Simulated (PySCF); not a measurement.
Several molecules and their computed UV-vis stick spectra, shuffled. Method used: TDDFT CAM-B3LYP/def2-SVPD, vertical, gas phase, core orbitals frozen in the response (PySCF 2.14.0, density-fitted response routines). Geometries: PBE0-D3(BJ)/def2-SVP; one conformer of each isolated species. Triplets are in the Tamm–Dancoff approximation. Relativistic effects are left out although some hold elements past zinc.

A. `C=C(C)C#Cc1nccn1[SiH3]`
B. `CC1=NNC[C@H]1C`
C. `CN[SiH2]F`
D. `[CH2]1C=C[C@H](C#CC)[GeH2]1`

Lowest singlet levels (six at most, fewer where fewer were computed) with oscillator strengths:

1. 5.69 eV (f 0.144); 5.92 eV (f 0.023); 6.31 eV (f 0.005); 6.34 eV (f 0.003); 6.94 eV (f 0.039); 6.97 eV (f 0.019); T1 3.75 eV
2. 5.82 eV (f 0.000); 6.46 eV (f 0.000); 7.38 eV (f 0.055); 7.60 eV (f 0.001); 7.94 eV (f 0.000); 8.35 eV (f 0.003); T1 5.63 eV
3. 6.01 eV (f 0.011); 6.37 eV (f 0.012); 6.39 eV (f 0.006); 6.52 eV (f 0.031); 6.68 eV (f 0.008); 6.79 eV (f 0.023); T1 4.33 eV
4. 4.46 eV (f 0.567); 5.28 eV (f 0.000); 5.47 eV (f 0.000); 5.72 eV (f 0.001); 5.77 eV (f 0.006); 6.14 eV (f 0.084); T1 2.92 eV

Question: Match each spectrum to its molecule.

Answer: 1 = B, 2 = C, 3 = D, 4 = A.
- A: S1 at 4.46 eV, HOMO→LUMO (92%); Löwdin shares by element: HOMO carbon 54% or more (atoms not listed hold the other 46%); LUMO carbon 56% or more (atoms not listed hold the other 44%); HOMO -7.35 and LUMO -0.40 eV.
- B: S1 at 5.69 eV, HOMO→LUMO (55%), HOMO→LUMO+1 (36%); Löwdin shares by element: HOMO nitrogen 57%, carbon 24% or more (atoms not listed hold the other 20%); LUMO carbon 33% or more, nitrogen 8% or more (atoms not listed hold the other 58%); HOMO -7.31 and LUMO 1.23 eV.
- C: S1 at 5.82 eV, HOMO→LUMO (94%); Löwdin shares by element: HOMO nitrogen 56%, carbon 11%, silicon 11%, hydrogen 5% or more (atoms not listed hold the other 17%); LUMO silicon 22%, hydrogen 21% or more, carbon 20% (atoms not listed hold the other 36%); HOMO -8.38 and LUMO 0.95 eV.
- D: S1 at 6.01 eV, HOMO→LUMO (31%), HOMO→LUMO+1 (18%), HOMO→LUMO+2 (16%); Löwdin shares by element: HOMO carbon 66% or more, germanium 8% (atoms not listed hold the other 26%); LUMO germanium 32%, carbon 14% or more, hydrogen 7% or more (atoms not listed hold the other 47%); HOMO -7.94 and LUMO 1.07 eV.
B and C have S1 within 0.14 eV of each other; their strongest listed levels stand at 5.69 eV (f 0.144) and 7.38 eV (f 0.055).

Without π bonds the low states are Rydberg-like; a valence basis with one diffuse set may place them up to an eV too high.

Run times: 4 timed runs behind this (TDDFT CAM-B3LYP/def2-SVPD; inputs of 10 to 21 atoms) took 18 s to 13 min of wall time each, on one thread of Arm Neoverse N1 or Arm Neoverse V2 (where recorded). Some hosts were shared, so the times are rough.
